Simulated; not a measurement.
Reaction (cleavage of the Si–B bond): `CB[SiH](O)Cl` + `N[SiH](O)O` → `O[SiH](O)N[SiH](O)Cl` + `BC`

Calculated with an electronic-structure code (gas phase, PBE0-D4/def2-TZVP geometries, no zero-point term in ΔE). CCSD(T)/CBS is the MP2 limit (def2-TZVPP, def2-QZVPP) plus CCSD(T) − MP2 in def2-TZVPP, frozen cores. This one scheme is used for every species. DFT in def2-TZVPP. Each species was taken in one conformer, which may not be the lowest.

```json
{"level": "ωB97M-V", "ΔE (eV)": "-1.15"}
{"level": "B2PLYP", "ΔE (eV)": "-1.10"}
{"level": "CCSD/def2-TZVPP", "ΔE (eV)": "-1.12"}
{"level": "SCS-MP2/def2-QZVPP", "ΔE (eV)": "-1.17"}
```

(1) What does CCSD(T)/CBS give? (Estimate.)

Largest T1 diagnostic among the species: 0.011.

Results:

(1) The program gave: -1.11 eV. The listed levels differ from it by -0.04, 0.01, -0.01, -0.06 eV.

The D4 term adds −0.08 eV with B3LYP and −0.05 eV with PBE0; it sums over pairs of atoms, weighted by their polarisabilities, and B3LYP, whose exchange is more repulsive, gets the larger term. From PBE to PBE0 (25 % exact exchange), in def2-TZVPP and without D4, ΔE moves by −0.10 eV.

B3LYP here is the variant with VWN-RPA as its local correlation; programs differ in this.

CCSD(T)/CBS has its own doubt, a few kJ/mol and more with outer-core shells, so smaller differences from it don't rank the levels.

Wall times of runs on species here (7 to 13 atoms): PBE0-D4/def2-TZVPP single point (4 runs), 1.3 to 3.6 s each on 2 to 4 threads, plus one NVIDIA H100 GPU for one of the runs; PBE0-D4/def2-TZVP vibrational analysis (2 runs), 38 s to 1.7 min each on 2 threads. They ran on AMD EPYC 7R13 or Arm Neoverse V1 (where recorded). Some hosts and some GPUs were shared with other jobs. The program was a development build.
